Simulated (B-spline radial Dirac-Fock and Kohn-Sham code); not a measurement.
# Db⁵⁺: scattering cross sections and density moments

System: Db⁵⁺, configuration [Rn] 5f14 (predicted ground configuration).

Input file task.json (cfg lists n, l and occupation; rrms is the nuclear radius in fm):

```json
{"items": [{
  "Z": 105,
  "q": 5,
  "cfg": [[1, 0, 2], [2, 0, 2], [2, 1, 6], [3, 0, 2], [3, 1, 6], [3, 2, 10], [4, 0, 2], [4, 1, 6], [4, 2, 10], [4, 3, 14], [5, 0, 2], [5, 1, 6], [5, 2, 10], [5, 3, 14], [6, 0, 2], [6, 1, 6]],
  "A": 268,
  "rrms": 5.9599,
  "do": ["scatter"],
  "s": [0.0, 0.05, 0.1, 0.15, 0.2, 0.25, 0.3, 0.35, 0.4, 0.45, 0.5, 0.6, 0.7, 0.8, 0.9, 1.0, 1.1, 1.2, 1.4, 1.6, 1.8, 2.0, 2.5, 3.0, 3.5, 4.0, 5.0, 6.0],
  "pz": [0, 0.1, 0.2, 0.3, 0.4, 0.5, 0.6, 0.8, 1.0, 1.2, 1.4, 1.6, 1.8, 2.0, 2.5, 3.0, 4.0, 5.0, 7.0, 10.0, 15.0, 20.0, 30.0, 40.0, 60.0, 100.0],
  "hv_scatter": [5000, 8047.8, 10000, 17479.3, 20000, 30000, 50000, 500000]
}]}
```

Launch: `python xray_run.py task.json out`

Method: Dirac-Fock densities. Computed with a radial finite-basis atomic code.

- Sum of ⟨r⟩: 45.65 bohr
- Sum of ⟨r²⟩: 39.45 bohr²
- Sum of ⟨1/r⟩: 1014.0 per bohr
- Langevin diamagnetic susceptibility: -31.2 × 10⁻⁶ cm³/mol
- Lamb shielding (α²/3)Σ⟨1/r⟩: 18000 ppm

Coherent scattering is the Thomson cross section weighted by f₀², without anomalous dispersion; incoherent scattering is Klein-Nishina weighted by S. The Lamb formula is the non-relativistic shielding expression. Electron correlation is left out.

```
hν (keV)  coherent (b)  incoherent (b)  incoherent per electron (b)
       5          4703           7.715                       0.0771
  8.0478          3467           12.59                        0.126
      10          2911           15.30                        0.153
 17.4793          1700           23.38                        0.234
      20          1463           25.44                        0.254
      30         877.0           31.11                        0.311
      50         426.8           36.72                        0.367
     500         8.343           27.88                        0.279
```

Incoherent scattering overtakes coherent scattering between 50 and 500 keV.
